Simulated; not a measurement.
Reactions of H5InSi, SMILES `[SiH3][InH2]`.

Isolated molecules relaxed with PBE0-D4/def2-TZVP; ΔE leaves out vibrations. CCSD(T)/CBS is the MP2 limit (def2-TZVPP, def2-QZVPP) plus CCSD(T) − MP2 in def2-TZVPP, frozen cores. This one scheme is used for every species. DFT in def2-TZVPP. Elements past krypton have def2 core potentials. For In, Se outer-core shells are correlated without core-valence functions, which leaves a few kJ/mol of doubt a bond. Scalar relativity is left out up to krypton. One conformer a species, not always the lowest.

```csv
reaction,CCSD(T)/CBS(def2) (eV)
`[SiH3][InH2]` + H–F → `[F][InH2]` + SiH₄,?
`[SiH3][InH2]` + `CBCl` → `C[B](Cl)[InH2]` + SiH₄,0.40
`[SiH3][InH2]` + `CC1(F)BO1` → `FC1([SiH3])BO1` + `[CH3][InH2]`,?
`[SiH3][InH2]` + `N=C1C[SiH2]1` → `[SiH3]/N=C1\C[SiH2]1` + `[InH3]`,?
`[SiH3][InH2]` + `C=C=CO` → `C=C=C(O)[SiH3]` + `[InH3]`,0.30
`[SiH3][InH2]` + `[SiH3][NH][AlH][Cl]` → `[SiH3][N]([SiH3])[AlH][Cl]` + `[InH3]`,-0.24
`[SiH3][InH2]` + `ClB[SeH]` → `[SiH3][Se]BCl` + `[InH3]`,-0.27
`[SiH3][InH2]` + `C1C[SiH2]1` → `[InH2][CH]1C[SiH2]1` + SiH₄,0.22
`[SiH3][InH2]` + H–F → `F[SiH3]` + `[InH3]`,-0.96
`[SiH3][InH2]` + `N[SiH2][SiH](F)[SiH3]` → `N[SiH2][InH2]` + `F[SiH]([SiH3])[SiH3]`,0.02
```

**Question.** Fill in the missing values. (An estimate is asked.)

**Answer.** The calculation gave: `[SiH3][InH2]` + H–F → `[F][InH2]` + SiH₄: -0.51 eV; `[SiH3][InH2]` + `CC1(F)BO1` → `FC1([SiH3])BO1` + `[CH3][InH2]`: +0.48 eV; `[SiH3][InH2]` + `N=C1C[SiH2]1` → `[SiH3]/N=C1\C[SiH2]1` + `[InH3]`: -0.01 eV.

Largest T1 diagnostic: 0.016, for `[F][InH2]`.

Wall times of runs on species here (2 to 13 atoms): PBE0-D4/def2-TZVPP single point (24 runs), 0.15 to 9.5 s each on 2 to 4 threads, plus one NVIDIA H100 GPU for one of the runs; PBE0-D4/def2-TZVP vibrational analysis (19 runs), 1.2 s to 3.2 min each on 2 to 4 threads, plus one NVIDIA H100 GPU for 2 of the runs. They ran on various AMD EPYC, Arm Neoverse and Intel Xeon processors (where recorded). Some hosts and some GPUs were shared, and the program was a development build.
